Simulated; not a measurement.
Intended: C4H12Si, singlet, geometry from GFN2-xTB, CCSD/STO-3G.

The program was given this input:
Input:
```yaml
crystal:
  periodic: [false, false, false]
  atoms:
    - {symbol: C, position_ang: [-0.41778104, -1.21418858, -1.41267705]}
    - {symbol: Si, position_ang: [0.00000000, 0.00000000, -0.00000000]}
    - {symbol: C, position_ang: [0.00554135, 1.78528707, -0.67614402]}
    - {symbol: C, position_ang: [-1.31041007, -0.15385282, 1.37971233]}
    - {symbol: C, position_ang: [1.72264977, -0.41724567, 0.70910873]}
    - {symbol: H, position_ang: [-1.39396412, -1.00424407, -1.83950537]}
    - {symbol: H, position_ang: [-0.42931030, -2.24160426, -1.06128465]}
    - {symbol: H, position_ang: [0.30997764, -1.15221546, -2.21624356]}
    - {symbol: H, position_ang: [0.24035806, 2.50337027, 0.10386249]}
    - {symbol: H, position_ang: [-0.96211391, 2.05565595, -1.08813490]}
    - {symbol: H, position_ang: [0.74182785, 1.90768456, -1.46487309]}
    - {symbol: H, position_ang: [-2.30457514, 0.07745214, 1.00913662]}
    - {symbol: H, position_ang: [-1.33992132, -1.15990805, 1.78735734]}
    - {symbol: H, position_ang: [-1.10210317, 0.52516646, 2.20113401]}
    - {symbol: H, position_ang: [1.75423943, -1.42860695, 1.10324445]}
    - {symbol: H, position_ang: [2.49352738, -0.33921814, -0.05171446]}
    - {symbol: H, position_ang: [1.99205759, 0.25646756, 1.51702112]}
basis:
  gaussian:
    orbitals: STO-3G
magnetization: {spin_polarized: false}
correlation: {method: ccsd}
kpoints:
  mp_grid: {grid: [1, 1, 1]}
```

What the program printed (banner, timings and long lists left out):

```
Error: invalid value for `basis.gaussian`: such a run doesn't read kpoints; remove what it names
```

Task: Why isn't this the intended calculation, and what should change?

Result: A plane-wave key was typed in a Gaussian-basis run. The program stops before any SCF cycle: `Error: invalid value for 'basis.gaussian': such a run doesn't read kpoints; remove what it names`. Mend: drop it.
```diff
 correlation: {method: ccsd}
-kpoints:
-  mp_grid: {grid: [1, 1, 1]}
```
The mended run converges to -442.62371 Eh.
